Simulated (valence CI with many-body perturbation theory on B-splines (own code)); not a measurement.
# Level structure of Cf⁸³⁺

Calculated by valence CI with perturbative core correlation (CI+MBPT): five valence electrons over a frozen Dirac-Fock core [Ne], radial functions for each j: 9 s, 9 p, 8 d, 6 f, 3 g, 1 h, with the one-electron correlation potential Σ1, the two-electron term Σ2, the three-electron term Σ3, Breit, model QED; selected CI, second order for the rest (own B-spline code, finite nucleus).

The last digits are not significant, and no measured levels were compared; by estimate large intervals hold to a few tenths of a per cent, small ones and those within an open d or f shell to about a per cent. Among the levels kept, up to 620 cm⁻¹ of a level comes from second order outside the variational space, and about a tenth of that is noise between levels of different J, which matters for small intervals.

Levels 1 to 45 of 53, with energies above the lowest level, (3s^2 3p1/2^2 3p3/2) J=3/2. "Leading %" is the weight of the configuration and term that name the level; weights of strongly mixed levels are sums over their largest components and can fall short. In the jj column 3d3/2^4 stands for four electrons in 3d with j = 3/2.

```tsv
No.	Configuration	Term	J	E (eV)	Leading %	Leading jj	Second component
1	3s²3p³	²P°	3/2	0.0	49	3s^2 3p1/2^2 3p3/2 (100 %)	28 % 3s²3p³ ²D°
2	3s²3p²3d	²D	3/2	331.2	43	3s^2 3p1/2^2 3d3/2 (100 %)	32 % 3s²3p²3d ⁴F
3	3s²3p²3d	²D	5/2	648.0	36	3s^2 3p1/2^2 3d5/2 (100 %)	18 % 3s²3p²3d ⁴D
4	3s²3p³	⁴S°	3/2	1415.3	55	3s^2 3p1/2 3p3/2^2 (100 %)	44 % 3s²3p³ ²D°
5	3s²3p³	²D°	5/2	1430.5	100	3s^2 3p1/2 3p3/2^2 (100 %)	
6	3s²3p³	²P°	1/2	1453.3	99	3s^2 3p1/2 3p3/2^2 (99 %)	
7	3s3p⁴	⁴P	5/2	1696.3	63	3s 3p1/2^2 3p3/2^2 (93 %)	29 % 3s3p⁴ ²D
8	3s3p⁴	²P	3/2	1727.4	23	3s^2 3p1/2 3p3/2 3d3/2 (56 %)	20 % 3s²3p²3d ⁴F
9	3s3p⁴	²S	1/2	1738.0	43	3s 3p1/2^2 3p3/2^2 (65 %)	16 % 3s3p⁴ ⁴P
10	3s²3p²3d	⁴F	5/2	1740.5	47	3s^2 3p1/2 3p3/2 3d3/2 (98 %)	42 % 3s²3p²3d ²F
11	3s²3p²3d	⁴D	1/2	1747.4	65	3s^2 3p1/2 3p3/2 3d3/2 (86 %)	13 % 3s²3p²3d ²P
12	3s²3p²3d	⁴D	3/2	1750.0	25	3s^2 3p1/2 3p3/2 3d3/2 (79 %)	21 % 3s²3p²3d ⁴F
13	3s²3p²3d	²G	7/2	1756.7	57	3s^2 3p1/2 3p3/2 3d3/2 (100 %)	25 % 3s²3p²3d ²F
14	3s²3p²3d	²D	5/2	1804.0	37	3s^2 3p1/2 3p3/2 3d3/2 (95 %)	25 % 3s²3p²3d ²F
15	3s²3p²3d	²P	1/2	1824.8	32	3s^2 3p1/2 3p3/2 3d3/2 (79 %)	26 % 3s²3p²3d ⁴P
16	3s²3p²3d	²D	3/2	1830.9	23	3s^2 3p1/2 3p3/2 3d3/2 (64 %)	20 % 3s3p⁴ ²P
17	3s3p³3d	⁴D°	5/2	2022.8	28	3s 3p1/2^2 3p3/2 3d3/2 (97 %)	16 % 3s3p³3d ⁶D°
18	3s3p³3d	⁴D°	3/2	2025.2	29	3s 3p1/2^2 3p3/2 3d3/2 (97 %)	18 % 3s3p³3d ⁶D°
19	3s3p³3d	⁴P°	1/2	2029.8	47	3s 3p1/2^2 3p3/2 3d3/2 (99 %)	24 % 3s3p³3d ⁶D°
20	3s²3p²3d	⁴D	7/2	2037.4	48	3s^2 3p1/2 3p3/2 3d5/2 (100 %)	36 % 3s²3p²3d ⁴F
21	3s3p³3d	²F°	7/2	2039.2	27	3s 3p1/2^2 3p3/2 3d3/2 (98 %)	22 % 3s3p³3d ⁴F°
22	3s²3p²3d	²G	9/2	2054.4	65	3s^2 3p1/2 3p3/2 3d5/2 (100 %)	35 % 3s²3p²3d ⁴F
23	3s²3p²3d	²P	3/2	2057.5	48	3s^2 3p1/2 3p3/2 3d5/2 (99 %)	22 % 3s²3p²3d ⁴P
24	3s3p³3d	²D°	3/2	2061.0	20	3s 3p1/2^2 3p3/2 3d3/2 (80 %)	11 % 3s3p³3d ⁴D°
25	3s²3p²3d	²F	5/2	2062.4	41	3s^2 3p1/2 3p3/2 3d5/2 (100 %)	23 % 3s²3p²3d ²D
26	3s²3p3d²	⁴G°	5/2	2066.1	29	3s^2 3p1/2 3d3/2^2 (57 %)	12 % 3s3p³3d ²F°
27	3s3p³3d	⁴D°	1/2	2080.4	37	3s 3p1/2^2 3p3/2 3d3/2 (80 %)	25 % 3s3p³3d ²P°
28	3s²3p²3d	⁴P	5/2	2084.6	41	3s^2 3p1/2 3p3/2 3d5/2 (98 %)	40 % 3s²3p²3d ²D
29	3s²3p²3d	²F	7/2	2090.2	69	3s^2 3p1/2 3p3/2 3d5/2 (99 %)	17 % 3s²3p²3d ⁴F
30	3s²3p²3d	²D	3/2	2103.1	59	3s^2 3p1/2 3p3/2 3d5/2 (100 %)	24 % 3s²3p²3d ²P
31	3s²3p3d²	⁴G°	5/2	2103.9	21	3s 3p1/2^2 3p3/2 3d3/2 (58 %)	17 % 3s3p³3d ²F°
32	3s²3p²3d	²P	1/2	2106.8	54	3s^2 3p1/2 3p3/2 3d5/2 (99 %)	38 % 3s²3p²3d ²S
33	3s²3p3d²	²P°	1/2	2161.3	39	3s^2 3p1/2 3d3/2^2 (79 %)	29 % 3s²3p3d² ⁴D°
34	3s²3p3d²	²D°	3/2	2169.4	34	3s^2 3p1/2 3d3/2^2 (78 %)	25 % 3s²3p3d² ⁴F°
35	3s3p³3d	⁴F°	9/2	2317.6	51	3s 3p1/2^2 3p3/2 3d5/2 (99 %)	24 % 3s3p³3d ⁶D°
36	3s3p³3d	²D°	5/2	2343.6	29	3s 3p1/2^2 3p3/2 3d5/2 (97 %)	22 % 3s3p³3d ⁴D°
37	3s3p³3d	⁴D°	7/2	2353.2	33	3s 3p1/2^2 3p3/2 3d5/2 (95 %)	19 % 3s3p³3d ²F°
38	3s3p³3d	²D°	3/2	2359.5	35	3s 3p1/2^2 3p3/2 3d5/2 (94 %)	16 % 3s3p³3d ⁴D°
39	3s3p²3d²	⁴F	3/2	2365.1	44	3s 3p1/2^2 3d3/2^2 (99 %)	23 % 3s3p²3d² ⁶G
40	3s3p³3d	²F°	7/2	2372.3	25	3s 3p1/2^2 3p3/2 3d5/2 (79 %)	16 % 3s3p³3d ⁴D°
41	3s3p²3d²	⁴F	5/2	2380.2	22	3s 3p1/2^2 3d3/2^2 (99 %)	10 % 3s3p²3d² ²F
42	3s²3p3d²	⁴F°	5/2	2387.7	22	3s^2 3p1/2 3d3/2 3d5/2 (58 %)	14 % 3s²3p3d² ⁴D°
43	3s²3p3d²	⁴G°	7/2	2391.3	47	3s^2 3p1/2 3d3/2 3d5/2 (93 %)	15 % 3s²3p3d² ²G°
44	3s3p³3d	²P°	1/2	2391.4	43	3s 3p1/2^2 3p3/2 3d5/2 (92 %)	27 % 3s3p³3d ⁴D°
45	3s3p³3d	²P°	3/2	2395.5	26	3s 3p1/2^2 3p3/2 3d5/2 (78 %)	10 % 3s3p³3d ⁴P°
```

The ionisation energy to 3s²3p² ³P0 of the next ion comes out as 11827 eV (NIST: 11820 ± 190 eV (theoretical)). All 53 levels together are meant to be complete up to 2496.1 eV.

Cost: the run behind this took 2.8 min (wall time) on one thread of Arm Neoverse V1. The host was shared with other jobs.
